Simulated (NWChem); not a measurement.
Molecule: Al₂H₂Cl₄; SMILES of its parts [Cl][AlH][Cl].[Cl][AlH][Cl]

```xyz
8

Al     0.0000     1.2809     0.0000
Al     0.0000    -1.2809     0.0000
H      0.0000     0.0000     1.1660
Cl     1.8449     2.2531     0.0000
Cl    -1.8449     2.2531     0.0000
H      0.0000     0.0000    -1.1660
Cl     1.8449    -2.2531     0.0000
Cl    -1.8449    -2.2531     0.0000
```
Atoms are numbered in this order, from 1.

Results from NWChem. Pople sets run with spherical d functions. Medium grid unless said otherwise, to which SCAN and Minnesota functionals are sensitive. All runs use the structure optimised with PBE0/def2-SVP. Total energies of different functionals are on different scales.

| level | energy (Ha) | highest occupied level (eV) | orbital gap (eV) |
|---|---|---|---|
| B3LYP/6-31G* | -2327.1357 | -9.22 | 7.15 |
| PBE/6-31G* | -2325.9988 | -8.12 | ? |
| BHandHLYP/6-31G* | -2327.0567 | -10.79 | 9.84 |
| Hartree-Fock/6-31G* | -2323.2024 | -12.84 | 14.36 |
| RPBE/6-31G* | -2326.7985 | -8.08 | 5.49 |
| MN15/6-31G* | -2326.3241 | -10.25 | 8.99 |
| CAM-B3LYP/6-31G* | -2327.0974 | -10.87 | 10.05 |

Task: What belongs in the gaps?

Result: 
- PBE/6-31G*, orbital gap (eV): 5.41
